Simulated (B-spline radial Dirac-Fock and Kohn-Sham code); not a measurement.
## Electron momentum distribution of Bk⁵⁹⁺: Compton profiles

System: berkelium as Bk⁵⁹⁺, [Kr] 4d2.

Input file task.json (cfg lists n, l and occupation; rrms is the nuclear radius in fm):

```json
{"items": [{
  "Z": 97,
  "q": 59,
  "cfg": [[1, 0, 2], [2, 0, 2], [2, 1, 6], [3, 0, 2], [3, 1, 6], [3, 2, 10], [4, 0, 2], [4, 1, 6], [4, 2, 2]],
  "A": 247,
  "rrms": 5.8153,
  "do": ["scatter"],
  "s": [0.0, 0.05, 0.1, 0.15, 0.2, 0.25, 0.3, 0.35, 0.4, 0.45, 0.5, 0.6, 0.7, 0.8, 0.9, 1.0, 1.1, 1.2, 1.4, 1.6, 1.8, 2.0, 2.5, 3.0, 3.5, 4.0, 5.0, 6.0],
  "pz": [0, 0.1, 0.2, 0.3, 0.4, 0.5, 0.6, 0.8, 1.0, 1.2, 1.4, 1.6, 1.8, 2.0, 2.5, 3.0, 4.0, 5.0, 7.0, 10.0, 15.0, 20.0, 30.0, 40.0, 60.0, 100.0],
  "hv_scatter": [1000, 2000, 8047.8, 17479.3, 30000, 200000, 500000, 1000000]
}]}
```

Run with: `python xray_run.py task.json out`

Model: the impulse approximation on Dirac-Fock orbitals of the configuration average with a finite nucleus. Program: a radial atomic solver. pz is in atomic units of momentum; subshell profiles are per electron, for a selection of subshells; open shells are spread over both j values by their weights.

```
 pz   J total   J 2p3/2   J 3s1/2   J 4p3/2   J 4d5/2
  0     1.313    0.0143    0.0527    0.0624    0.0462
0.6     1.309    0.0143    0.0524    0.0624    0.0462
0.8     1.306    0.0143    0.0522    0.0623    0.0462
  1     1.303    0.0143    0.0520    0.0623    0.0462
1.2     1.298    0.0143    0.0516    0.0623    0.0462
1.4     1.292    0.0143    0.0513    0.0622    0.0462
1.6     1.286    0.0143    0.0509    0.0621    0.0462
1.8     1.279    0.0143    0.0504    0.0619    0.0462
  2     1.271    0.0143    0.0499    0.0616    0.0462
2.5     1.247    0.0143    0.0484    0.0607    0.0461
  3     1.217    0.0143    0.0466    0.0591    0.0460
  4     1.144    0.0143    0.0424    0.0538    0.0454
  5     1.055    0.0143    0.0375    0.0458    0.0440
  7    0.8657    0.0142    0.0273    0.0266    0.0369
 10    0.6425    0.0140    0.0145   0.00911    0.0198
 15    0.4317    0.0132   0.00518   0.00636   0.00416
 20    0.2833    0.0117   0.00420   0.00338   0.00297
 30    0.1259   0.00780   0.00281  0.000523   0.00162
 40   0.06439   0.00441  0.000897  0.000463  0.000481
 60   0.02218   0.00118  0.000137  0.000170  4.04e-05
100  0.005461  0.000103  9.62e-05  1.40e-05    < 1e-6
```

J(0) = 1.313. The 4p3/2 subshell gives the largest part, 19 %.

Mean momentum ⟨p⟩ by subshell (a.u.): 1s1/2 124, 2s1/2 44.0, 2p1/2 56.7, 2p3/2 44.1, 3s1/2 22.0, 3p1/2 26.0, 3p3/2 22.4, 3d3/2 26.7, 3d5/2 25.6, 4s1/2 13.3, 4p1/2 14.9, 4p3/2 13.6, 4d3/2 15.4, 4d5/2 15.0.

Values without a named source are computed, but for edge energies of neutral atoms, which are taken from tables.
